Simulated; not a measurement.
Starting geometry of a relaxation: YH2, start shape: linear.

```xyz
3

Y      0.0000     0.0000     0.0000
H      0.0000     0.0000     2.1780
H      0.0000     0.0000    -2.1780
```
Charge 0, spin multiplicity 2.

### Question
What does the optimisation end at, by CCSD(T)/def2-TZVP with def2 ECPs, unrestricted, no frozen orbitals?

### Answer
After 5 energy evaluations the energy has fallen by 2.88 kcal/mol and the intended bonds are there, in a shape that is linear. The end point (D∞h): saddle of order 2, 496i, 496i cm⁻¹. The lowest imaginary mode moves mainly H2, H3. The symmetry of the start probably held the run here.
Pushed off the saddle, the structure relaxes by a further 8.82 kcal/mol and now the bonds are those of the previous point, in a shape that is bent, 119° (now against before: H–Y 1.98 against 2.05 Å; sorted bond angles differing by up to 61°). The end point (C2v): minimum.

Final geometry:
Distances (Å): Y1–H2 1.977, Y1–H3 1.977; angles (°): H2–Y1–H3 118.6.

At the end point <S²> of the reference = 0.75. Frozen orbitals beyond the core potentials: 0. Spin–orbit coupling is left out, which matters for heavy atoms. The multiplicity was held at 2; other spin states were not compared, and one may lie lower. Bonds are judged by distance (1.2 times the sum of covalent radii, 1.32 for bridging hydrogen, 1.5 where pieces are held stiffly; atoms across a flat four-ring of two O, N, S or halogen bridges, and doubly bridged s-block atoms, are not joined).
